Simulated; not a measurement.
Lu4+, 67 electrons, occupied as [Xe] 4f12.75 6p0.25 (fractional occupations, a model configuration).

All-electron calculation, Dirac Kohn-Sham, PW91, spin-unpolarised, spherical densities, finite nucleus; open shells fill j = l - 1/2 first; Fermi nuclear charge, rms radius 5.37 fm. Program: a radial shooting solver on a logarithmic mesh with Libxc functionals.

Energy parts (hartree):
| part | energy |
|---|---|
| total | -14577.2797 |
| kinetic | 16244.8042 |
| electron-nucleus | -36118.9930 |
| Hartree | 5598.8049 |
| exchange-correlation | -301.8958 |

Orbitals (lengths in bohr, moments of r in powers of bohr; r(max) is where P^2 peaks):
\begin{tabular}{lrrr}
orbital & occ. & eigenvalue (hartree) & r(max) \\ \hline
1s1/2 & 2 & -2322.590 & 0.01213 \\
2s1/2 & 2 & -396.7455 & 0.06950 \\
2p1/2 & 2 & -378.8427 & 0.05192 \\
2p3/2 & 4 & -337.7674 & 0.05845 \\
3s1/2 & 2 & -91.43440 & 0.1960 \\
3p1/2 & 2 & -83.49802 & 0.1839 \\
3p3/2 & 4 & -74.73838 & 0.1974 \\
3d3/2 & 4 & -61.23629 & 0.1552 \\
3d5/2 & 6 & -59.32413 & 0.1589 \\
4s1/2 & 2 & -19.75415 & 0.4464 \\
4p1/2 & 2 & -16.51814 & 0.4472 \\
4p3/2 & 4 & -14.51592 & 0.4758 \\
4d3/2 & 4 & -9.18591 & 0.4751 \\
4d5/2 & 6 & -8.81881 & 0.4843 \\
5s1/2 & 2 & -3.96327 & 1.030 \\
5p1/2 & 2 & -3.02428 & 1.109 \\
5p3/2 & 4 & -2.73505 & 1.188 \\
4f5/2 & 6 & -2.26672 & 0.4618 \\
4f7/2 & 6.75 & -2.20676 & 0.4669 \\
5d3/2 & 0 & -1.49027 & 1.498 \\
5d5/2 & 0 & -1.46001 & 1.530 \\
6s1/2 & 0 & -1.31367 & 2.442 \\
6p1/2 & 0.25 & -1.07223 & 2.767 \\
6p3/2 & 0 & -1.01730 & 2.925 \\
5f5/2 & 0 & -0.63394 & 3.156 \\
5f7/2 & 0 & -0.63232 & 3.172 \\
\end{tabular}

The highest occupied level is 6p1/2 at -29.177 eV. The configuration is held as typed, so some empty levels lie below it. The density falls to 0.001 e/bohr^3 at r = 3.24 bohr. The electron density at the nucleus is 1.111e+06 e/bohr^3. Summed over all electrons, <r^2> = 31.04 bohr^2, which gives a Langevin (diamagnetic) susceptibility term of -24.6 x 10^-6 cm^3/mol.

Cost: the calculation behind this took 0.27 s on one thread (processor not recorded).
